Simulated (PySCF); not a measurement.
Work out the structure from these simulated measurements.

Elements present: Al, C, F, H and S. Monoisotopic mass: 145.9958 u.

* 1H NMR: chemical shifts (computed TMS as zero) by class: 2.43 (6 H) ppm [GIAO B3LYP/pcSseg-1 (pcSseg-2 on Al)]
* 13C NMR: chemical shifts (computed TMS as zero) by class: 22.7 (2 C) ppm [GIAO B3LYP/pcSseg-1 (pcSseg-2 on Al)]
* UV, first state: lowest singlet excitation: 6.78 eV (183 nm, f = 0.002) [TDDFT B3LYP/def2-SVPD]
* NMR, other nuclei: isotropic shieldings of nuclei other than C and H, by class: 366 (3 F), 502 (1 Al), 566 (1 S) ppm [GIAO B3LYP/pcSseg-1 (pcSseg-2 on Al)]
* Rotational structure: rotational constants A, B, C: 2.178, 1.360, 1.182 GHz [PBE0-D3(BJ)/def2-SVP]
* Triplet: lowest triplet excitation (Tamm–Dancoff): 6.26 eV [TDA B3LYP/def2-SVPD]

Electronic properties: PySCF, gas phase, density fitting. Levels stand in brackets. Isolated species at its PBE0-D3(BJ)/def2-SVP geometry, gas phase. NMR values are class means; diastereotopic atoms form classes of their own.

Problem. Which formula fits the mass and the elements?

Solution. C2H6AlF3S (calculated 145.9958). No other formula that holds each of these elements comes within 0.0003 u with a fitting electron parity and a possible valence count.

Problem. Give a SMILES that accounts for the data.

Solution. 2 carbons fall into 1 class: carbon bonded to S and 3 H (22.7 ppm, 2 C). All hydrogens form one class (2.43 ppm): hydrogen on carbon. The other shieldings belong to: 366 ppm, fluorine bonded to Al; 502 ppm, aluminium bonded to 3 F and S; 566 ppm, sulfur bonded to Al and 2 C. By its constants the optimised geometry is an asymmetric top. Structure: Al(SMe2)F3, `C[S](C)->[Al]([F])([F])[F]`. The assignments are read from this structure; whether some other isomer fits the data as well wasn't checked.

Wall time of the runs with 13 atoms in the input: B3LYP/pcSseg-1 Al:pcSseg-2 NMR shielding, 36 s; TDDFT B3LYP/def2-SVPD, 79 s; PBE0-D3(BJ)/def2-SVP geometry optimisation, 79 s. They ran on one thread of Intel Xeon at 2.7 GHz. Each time covers all that its run computed. The hosts were shared with other jobs, which can slow a run.
